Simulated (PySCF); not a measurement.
Al(Cl)2(Me)(NH3) (CH₆AlCl₂N), SMILES N.[Cl][Al]([Cl])[CH3] (of its parts, which are bonded in the computed structure), neutral, multiplicity 1. Geometry optimised at PBE0-D3(BJ)/def2-SVP. The structure was generated by enumeration; whether it is a known compound was not checked.

Level of theory: PBE0-D3(BJ)/def2-SVP run with PySCF 2.14.0.

Harmonic wavenumbers (cm⁻¹): 82, 110, 126, 134, 160, 166, 193, 408, 456, 507, 587, 619, 667, 721, 724, 1212, 1219, 1423, 1430, 1608, 1623, 3043, 3142, 3146, 3481, 3607, 3621. Rotational constants (GHz): 2.326, 1.590, 1.389; symmetry number 1.

**Question.** Work out the zero-point energy and the ideal-gas rigid-rotor harmonic-oscillator thermochemistry at 298.15 K and 1 atm.

**Answer.** ZPE = ½ Σ hcν = ½ × 34215 cm⁻¹ = 204.65 kJ/mol. H − E(el) = 230.68 kJ/mol. Entropy in J/(mol K): translation 169.45, rotation 119.36, vibration 102.52, total 391.32. G − E(el) = 114.01 kJ/mol. Cp = 127.85 J/(mol K). Modes under 150 cm⁻¹ make the vibrational entropy uncertain.
